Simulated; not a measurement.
# Nudged elastic band run: SiB9H3N9

Input file:

```yaml
crystal:
  lattice:
    - [7.53, 0.0, 0.0]
    - [-3.765, 6.521171, 0.0]
    - [0.0, 0.0, 13.0]
  atoms:
    - { symbol: B, position: [0.00132773, -0.01167344, 0.05088935] }
    - { symbol: "N", position: [0.22355943, 0.09940674, 0.05096066] }
    - { symbol: B, position: [0.00133353, 0.32163176, 0.05047895] }
    - { symbol: "N", position: [0.22355301, 0.43271842, 0.05022142] }
    - { symbol: B, position: [0.00118668, 0.65493651, 0.0504693] }
    - { symbol: "N", position: [0.22348583, 0.76601756, 0.05066656] }
    - { symbol: B, position: [0.33468705, -0.01162757, 0.05095786] }
    - { symbol: "N", position: [0.55685643, 0.09940592, 0.05100516] }
    - { symbol: B, position: [0.33468096, 0.32164197, 0.05070277] }
    - { symbol: "N", position: [0.55688609, 0.43276175, 0.05080559] }
    - { symbol: B, position: [0.33477697, 0.65493429, 0.05061934] }
    - { symbol: "N", position: [0.55693451, 0.76611464, 0.05047495] }
    - { symbol: B, position: [0.66800073, -0.01169233, 0.05083565] }
    - { symbol: "N", position: [0.89023138, 0.09945057, 0.05082895] }
    - { symbol: B, position: [0.66796337, 0.32163888, 0.05080783] }
    - { symbol: "N", position: [0.89020364, 0.43275894, 0.05038045] }
    - { symbol: B, position: [0.66798588, 0.65498644, 0.05066647] }
    - { symbol: "N", position: [0.8902132, 0.76609968, 0.05068444] }
    - { symbol: Si, position: [0.20192113, 0.65297741, 0.32263528], spin: 0.07 }
    - { symbol: H, position: [0.04821208, 0.44537567, 0.28610485] }
    - { symbol: H, position: [0.25147752, 0.648938, 0.43263024] }
    - { symbol: H, position: [0.13265546, 0.80310137, 0.30355883] }
magnetization:
  spin_polarized: true
basis:
  ecutwfc: 500.0
kpoints:
  mp_grid: { grid: [2, 2, 1] }
hamiltonian:
  xc: r2scan
  pseudopotentials: { kind: paw, paw: { folder: soft_1 } }
scf:
  occupations: { method: gaussian, width: 0.05 }
  lower_state_search: "off"
neb:
  images: 5
  f_tol: 0.03
  initial_path: idpp
  max_iterations: 6
  final_atoms:
    - { symbol: B, position: [0.01982575, 0.04261547, 0.05583462] }
    - { symbol: "N", position: [0.24299193, 0.15210456, 0.05733174] }
    - { symbol: B, position: [0.03054637, 0.36602021, 0.10679198] }
    - { symbol: "N", position: [0.24538191, 0.48634067, 0.0624561] }
    - { symbol: B, position: [0.02473128, 0.71570469, 0.06288533] }
    - { symbol: "N", position: [0.24295422, 0.81845436, 0.05903709] }
    - { symbol: B, position: [0.35349596, 0.04146448, 0.05691778] }
    - { symbol: "N", position: [0.57644004, 0.15206679, 0.0589056] }
    - { symbol: B, position: [0.35276869, 0.37516159, 0.05498675] }
    - { symbol: "N", position: [0.57648314, 0.48491689, 0.05117316] }
    - { symbol: B, position: [0.35441105, 0.70486342, 0.05713572] }
    - { symbol: "N", position: [0.57691632, 0.81856949, 0.05051205] }
    - { symbol: B, position: [0.69075863, 0.04125888, 0.05733981] }
    - { symbol: "N", position: [0.90888011, 0.15020825, 0.06349254] }
    - { symbol: B, position: [0.67930801, 0.37026367, 0.06233899] }
    - { symbol: "N", position: [0.90491829, 0.48973817, 0.09338043] }
    - { symbol: B, position: [0.6872999, 0.70801152, 0.05139558] }
    - { symbol: "N", position: [0.91030288, 0.81882776, 0.05189817] }
    - { symbol: Si, position: [0.06429884, 0.36146979, 0.2700559] }
    - { symbol: H, position: [-0.11656383, 0.50939999, 0.17017603] }
    - { symbol: H, position: [0.26735506, 0.52097433, 0.31272679] }
    - { symbol: H, position: [-0.09124581, 0.39375866, 0.32815099] }
  order_check: false
```

Command:

```bash
$ dft run input.yaml --threads 4 --pin off --max-ram 10240MiB --backend cpu --events-out ev --progress --plain --runs-dir out
```

Output, in part (warnings, iteration lines):

```
NEB end point (image 0): max|allowed force component| = 2.693e-2 eV/Å (the criterion of neb.relax_end_points is 1.000e-2)
NEB end point (image 6): max|allowed force component| = 2.141e-2 eV/Å (the criterion of neb.relax_end_points is 1.000e-2)
NEB iter   1: max|band force component| = 3.639e0 eV/Å  barrier→ = 3.7991 eV  barrier← = 1.3698 eV  Δτ_max = 0.2000 Å  (99 SCF iters)
NEB iter   2: max|band force component| = 2.333e0 eV/Å  barrier→ = 3.0922 eV  barrier← = 0.6630 eV  Δτ_max = 0.2000 Å  (54 SCF iters)
NEB iter   3: max|band force component| = 1.954e0 eV/Å  barrier→ = 2.8165 eV  barrier← = 0.3872 eV  Δτ_max = 0.2000 Å  (53 SCF iters)
NEB iter   4: max|band force component| = 9.831e-1 eV/Å  barrier→ = 2.7366 eV  barrier← = 0.3073 eV  Δτ_max = 0.1991 Å  (52 SCF iters)
NEB iter   5: max|band force component| = 1.263e0 eV/Å  barrier→ = 2.6705 eV  barrier← = 0.2412 eV  Δτ_max = 0.1014 Å  (52 SCF iters)
NEB iter   6: max|band force component| = 1.779e0 eV/Å  barrier→ = 2.4293 eV  barrier← = 0.0000 eV  Δτ_max = 0.0501 Å  (50 SCF iters)
Error: NEB band did not converge after 6 iterations: max|band force component| = 1.78e0 eV/Å (threshold 3.0e-2); raise `neb.max_iterations` in a new run, which can start from the last band evaluated (`neb.initial_path`, with `crystal.atoms` and `neb.final_atoms` set to its first and last images), …
```

The run ended unconverged. The band didn't meet its force threshold, so its energies are provisional: the largest band force was still 1.78 eV/Å, and over the last iterations the top moved between 2.43 and 2.74 eV. Limits of this set-up: coarse k mesh, slab without dipole correction.

Final band (atoms are numbered from 1 in the order of the input):

| image | path coordinate (Å) | energy (eV) | Si19–H20 (Å) | B3–Si19 (Å) | N16–H20 (Å) |
| --- | --- | --- | --- | --- | --- |
| 0 | 0.00 | 0.00 | 1.48 | 4.15 | 3.27 |
| 1 | 1.21 | 0.01 | 1.48 | 3.93 | 3.30 |
| 2 | 2.43 | 0.02 | 1.48 | 3.86 | 3.21 |
| 3 | 3.64 | 0.05 | 1.48 | 4.01 | 2.73 |
| 4 | 4.86 | 0.13 | 1.48 | 3.48 | 2.34 |
| 5 | 6.08 | 2.40 | 1.86 | 2.69 | 1.26 |
| 6 | 7.28 | 2.43 | 2.51 | 2.14 | 1.03 |

The run took 45 min on 4 threads of Arm Neoverse V1 (shared host), peak memory 6.8 GiB.
